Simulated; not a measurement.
All-electron atom: Fr59+ in [Ar] 3d10.

All-electron calculation, scalar-relativistic Kohn-Sham, LDA (Slater exchange, VWN5 correlation), spin-polarised, spherical densities, finite nucleus; Fermi nuclear charge, rms radius 5.6951 fm. Program: a radial shooting solver on a logarithmic mesh with Libxc functionals.

Energy parts (eV):
total: -579867.44
kinetic: 676798.57
electron-nucleus: -1340738.30
Hartree: 91652.54
exchange-correlation: -7580.25

Orbitals (lengths in bohr, moments of r in powers of bohr; r(max) is where P^2 peaks; r(90%) holds 90 % of the orbital's charge):
orbital  occ.  eigenvalue (eV)       <r^4>    r(max)  r(90%)
1s          2        -104830.8   2.628e-07  0.008962  0.0273
2s          2        -22040.46  0.00003654   0.05250  0.0967
2p          6        -19198.11  0.00003143   0.04418  0.0931
3s          2        -7890.658    0.001190    0.1468   0.230
3p          6        -7079.985    0.001321    0.1475   0.237
3d         10        -6352.206   0.0009654    0.1196   0.220
4s          0        -3957.339     0.01556    0.3058   0.434
4p          0        -3646.003     0.01812    0.3167   0.451

The highest occupied level is 3d at -6352.2 eV. For comparison, the ionisation energy in NIST's Atomic Spectra Database is 6365 eV (theoretical). In exact Kohn-Sham theory the highest level is minus the ionisation energy, but local and semilocal functionals leave it too shallow, through self-interaction and a potential that decays too fast; potentials with the right tail come closer. The density falls to 0.001 e/bohr^3 at r = 0.54 bohr. Summed over all electrons, <r^2> = 0.5048 bohr^2, which gives a Langevin (diamagnetic) susceptibility term of -0.4 x 10^-6 cm^3/mol.

Beside tabulated values, note that scalar-relativistic runs lack spin-orbit coupling.

Cost: the calculation behind this took 0.16 s on one thread (processor not recorded).
